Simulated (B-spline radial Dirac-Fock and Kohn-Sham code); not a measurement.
**Form factor and incoherent scattering function of Ir⁶¹⁺**

System: the Ir⁶¹⁺ ion, configuration [Ne] 3s2 3p4.

Calculated with a radial finite-basis atomic code, using relativistic Hartree-Fock (Dirac-Fock) wave functions, averaged over the configuration. f₀ is the Fourier transform of the spherical electron density, S the Waller-Hartree incoherent function, and s = sin θ/λ. The electron scattering factor follows from the Mott-Bethe formula f_e = 0.023934 Å⁻¹·(Z − f₀)/s².

| s (Å⁻¹) | f₀ | S | f_e (Å) |
| --- | --- | --- | --- |
| 0 | 16.000 | 0.000 | – |
| 0.07 | 15.991 | 0.011 | 297.999 |
| 0.08 | 15.988 | 0.014 | 228.166 |
| 0.1 | 15.981 | 0.022 | 146.042 |
| 0.12 | 15.973 | 0.032 | 101.432 |
| 0.15 | 15.958 | 0.050 | 64.933 |
| 0.18 | 15.939 | 0.072 | 45.106 |
| 0.22 | 15.909 | 0.108 | 30.210 |
| 0.27 | 15.864 | 0.162 | 20.072 |
| 0.33 | 15.797 | 0.240 | 13.451 |
| 0.4 | 15.704 | 0.350 | 9.169 |
| 0.49 | 15.559 | 0.519 | 6.125 |
| 0.6 | 15.347 | 0.764 | 4.099 |
| 0.73 | 15.049 | 1.101 | 2.782 |
| 0.9 | 14.593 | 1.606 | 1.844 |
| 1.1 | 13.978 | 2.264 | 1.247 |
| 1.34 | 13.160 | 3.099 | 0.851 |
| 1.64 | 12.078 | 4.142 | 0.578 |
| 2.01 | 10.755 | 5.333 | 0.392 |
| 2.45 | 9.332 | 6.545 | 0.270 |
| 3 | 7.902 | 7.756 | 0.184 |
| 3.66 | 6.684 | 8.890 | 0.126 |
| 4.48 | 5.666 | 10.013 | 0.085 |

f₀ starts at the number of electrons, 16, and has fallen to half at s ≈ 2.96 Å⁻¹. The sum of ⟨r²⟩ over the electrons is 0.2553 bohr². For an ion f_e diverges as s goes to zero, because of the net charge.
